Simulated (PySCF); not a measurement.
Bonds (- single, = double, # triple, : aromatic): O1=P2, P2-C3, C3-C4, C4-C5, C5-C6, C6-C7, C7-C8, C8-C9, C6-P2, C9-P2. C3 carries H10, H11; C4 carries H12, H13; C5 carries H14, H15; C6 carries H16; C7 carries H17, H18; C8 carries H19, H20; C9 carries H21, H22. Stereochemistry as in O=[P@]12CCC[C@H]1CCC2. H18, H20, H22 are cis to C5 on the ring; H11, H12, H14 are cis to C7 on the ring; H17, H19, H21 are trans to C5 on the ring; H10, H13, H15 are trans to C7 on the ring.

[PySCF 2.14.0 with density-fitted response routines: PBE0/pcSseg-1 with gauge-including orbitals; geometry: GFN2-xTB; one averaged value for each set of equivalent atoms; a single conformation; non-relativistic Hamiltonian; in vacuum]

Problem. List the cross peaks expected in HSQC, COSY and HMBC spectra.

Solution. 

HSQC (one-bond C–H):
```
            δH            δC
2.04 (H15/H17)  34.3 (C5/C7)
    1.87 (H16)     40.3 (C6)
1.84 (H13/H19)  26.5 (C4/C8)
1.71 (H10/H21)  33.4 (C3/C9)
1.57 (H12/H20)  26.5 (C4/C8)
1.43 (H11/H22)  33.4 (C3/C9)
1.15 (H14/H18)  34.3 (C5/C7)
```

COSY cross peaks (H two or three bonds apart, from the bond graph; peaks can be absent where the dihedral angle is near 90°):
```
            δH              δH
2.04 (H15/H17)      1.87 (H16)
2.04 (H15/H17)  1.84 (H13/H19)
2.04 (H15/H17)  1.57 (H12/H20)
2.04 (H15/H17)  1.15 (H14/H18)
    1.87 (H16)  1.15 (H14/H18)
1.84 (H13/H19)  1.71 (H10/H21)
1.84 (H13/H19)  1.57 (H12/H20)
1.84 (H13/H19)  1.43 (H11/H22)
1.84 (H13/H19)  1.15 (H14/H18)
1.71 (H10/H21)  1.57 (H12/H20)
1.71 (H10/H21)  1.43 (H11/H22)
1.57 (H12/H20)  1.43 (H11/H22)
1.57 (H12/H20)  1.15 (H14/H18)
```

HMBC (two and three bonds, from the bond graph):
```
            δH                                                   δC
2.04 (H15/H17)  40.3 (C6), 34.3 (C5/C7), 33.4 (C3/C9), 26.5 (C4/C8)
    1.87 (H16)             34.3 (C5/C7), 33.4 (C3/C9), 26.5 (C4/C8)
1.84 (H13/H19)                40.3 (C6), 34.3 (C5/C7), 33.4 (C3/C9)
1.71 (H10/H21)  40.3 (C6), 34.3 (C5/C7), 33.4 (C3/C9), 26.5 (C4/C8)
1.57 (H12/H20)                40.3 (C6), 34.3 (C5/C7), 33.4 (C3/C9)
1.43 (H11/H22)  40.3 (C6), 34.3 (C5/C7), 33.4 (C3/C9), 26.5 (C4/C8)
1.15 (H14/H18)  40.3 (C6), 34.3 (C5/C7), 33.4 (C3/C9), 26.5 (C4/C8)
```

Chemical shifts δ = σref − σ; TMS for 1H, 13C, all at this level.

Short H···H contacts in this conformer between protons four or more bonds apart (candidates for NOE cross peaks, intensity ∝ r⁻⁶): H12···H18 2.30 Å, H18···H22 2.65 Å, H10···H15 2.70 Å.

Shifts are as computed. Against solution values, carbons near 30 ppm lie about +3 ppm off and those near 130 ppm about +5 ppm. Of 1211 compounds with measured shifts, 218 miss one by over three times the rms of a fit or turn the order of signals round; such compounds aren't used in these exercises.

The PBE0/pcSseg-1 NMR shielding run behind this (22 atoms in its input) took 61 s (wall time) on one thread of Arm Neoverse V1, with a peak memory of 1.1 GiB. The host was shared with other jobs.
